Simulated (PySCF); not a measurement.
## Identify the compound

The spectra below were simulated for a compound C5H7FO2.

$^{1}$H NMR (400 MHz, computed): δ 5.02 (m, 1H), 4.00 (s, 3H), 2.07 (s, 3H).

$^{13}$C{$^{1}$H} NMR (computed): δ 181.6, 161.6, 95.9, 55.9, 20.1.

A single conformation, non-relativistic Hamiltonian, one averaged value for each set of equivalent atoms, gas phase. Structure optimised with GFN2-xTB; PBE0/pcSseg-1 with gauge-including orbitals; PySCF.

δ = σ(ref) − σ, references computed at the same level: TMS for $^{1}$H (31.72 ppm) and $^{13}$C (186.93 ppm).

Problem. Which of these isomers gave the spectra?
A. CO[C@]1(F)C=COC1
B. O=C1OCCC[C@@H]1F
C. CO/C(C)=C\C(=O)F
D. C=CO/C(=C/F)OC

Solution. C. 

1. The formula gives 2 degrees of unsaturation (no ring in the answer).
2. 5 carbon signals for 5 carbons: no two carbons are equivalent.
3. Carbon types of the structure: 2 × C, 1 × CH, 2 × CH3, which accounts for all hydrogens.
4. δC 181.6: alkene carbon bearing oxygen; an sp2 carbon further deshielded by the attached heteroatom.
5. δC 161.6: carbonyl carbon.
6. δC 95.9: β carbon of an enol-ether or enamine type C=C; the O or N lone pair pushes π density onto this β carbon and shields it.
7. δC 55.9: methyl carbon bonded to O; deshielded by the electronegative neighbour.
8. δC 20.1: allylic methyl carbon; saturated and bonded to C and H only.

The others: O=C1OCCC[C@@H]1F would give 7 signals for carbon-bound and other non-exchanging H, not 3; C=CO/C(=C/F)OC would give 5 signals for carbon-bound and other non-exchanging H, not 3; CO[C@]1(F)C=COC1 would give 5 signals for carbon-bound and other non-exchanging H, not 3.

Splittings by $^{19}$F in the carbon and heteronuclear signals aren't shown, as no couplings were computed. Shifts are as computed. Against solution values, carbons near 30 ppm lie about +3 ppm off and those near 130 ppm about +5 ppm. Of 1211 compounds with measured shifts, 218 miss one by over three times the rms of a fit or turn the order of signals round; such compounds aren't used in these exercises. No couplings were computed; multiplicities are counted from neighbouring protons, with m where these are inequivalent, close in shift, in a saturated or five-membered ring or joined by F or P, and br s for small geminal =CH2 splittings.

Time and hardware: 4 timed runs behind this (PBE0/pcSseg-1 NMR shielding; inputs of 15 atoms) took 20 to 81 s of wall time each, on one thread of Arm Neoverse V1 (where recorded). Some hosts were shared with other jobs.
